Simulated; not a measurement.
`C[SiH2][SiH](O)F` + H–F → `C[SiH2][SiH](F)F` + H₂O at 700 K and 1 bar (ligand exchange at the Si–O bond).

Program: an electronic-structure code. Geometries: PBE0-D4/def2-TZVP. ΔE: electronic, gas phase. CBS: MP2 limit from def2 TZ/QZ plus the TZ coupled-cluster correction, frozen cores. This one scheme is used for every species. Each species was taken in one conformer, which may not be the lowest.

| species | CCSD(T)/CBS energy (Eh) | H − E (kJ/mol) | S (J/(mol·K)) |
| --- | --- | --- | --- |
| `C[SiH2][SiH](O)F` | -795.51430 | 303.5 | 520.0 |
| H–F | -100.39570 | 45.2 | 198.5 |
| `C[SiH2][SiH](F)F` | -819.54558 | 267.2 | 502.0 |
| H₂O | -76.37941 | 80.5 | 218.4 |

H − E and S are ideal-gas, rigid-rotor, harmonic terms from PBE0-D4/def2-TZVP, for one conformer and one mirror image of each species. 1 Eh = 2625.50 kJ/mol, R = 8.31446 J/(mol·K).

Question: By hand: ΔE, ΔH, ΔS and ΔG.

Answer: ΔE = (-819.54558) + (-76.37941) − (-795.51430) − (-100.39570) = -0.01499 Eh = -39.4 kJ/mol. Δ(H − E) = 267.2 + 80.5 − 303.5 − 45.2 = -1.0, so ΔH = -40.4 kJ/mol. ΔS = 502.0 + 218.4 − 520.0 − 198.5 = 1.9 J/(mol·K). ΔG = -40.4 − 700 × (1.9)/1000 = -41.7 kJ/mol.

Question: By hand: the equilibrium constant, and the temperature at which ΔG would vanish if ΔH and ΔS stayed fixed.

Answer: log₁₀ K = −ΔG/(RT ln 10) = 3.1. ΔH and −TΔS have one sign here, so there is no such temperature.

The number of gas molecules stays the same, so ΔS is small and ΔH decides. A doubt of 5 kJ/mol in ΔE shifts log₁₀ K by 0.4 here. Other conformers and mirror images would add mixing entropy, several J/(mol·K) or more a flexible species. Modes under 60 cm⁻¹, often nearly free rotors, make the harmonic entropy too high. These are equilibria of isolated gas molecules and say nothing of rates. Largest T1 diagnostic: 0.012 (customary marks: 0.02 for closed shells, 0.045 for open ones).

ΔS is within the doubt of such terms, so its sign, and with it that verdict, could turn.

Wall times of runs on species here (2 to 12 atoms): PBE0-D4/def2-TZVP relaxation (4 runs), 0.76 to 51 s each; PBE0-D4/def2-TZVP vibrational analysis (4 runs), 0.8 s to 4.6 min each. They ran on 2 to 4 threads of AMD EPYC 9R45 or Arm Neoverse N1 (where recorded). Some hosts were shared, and the program was a development build.
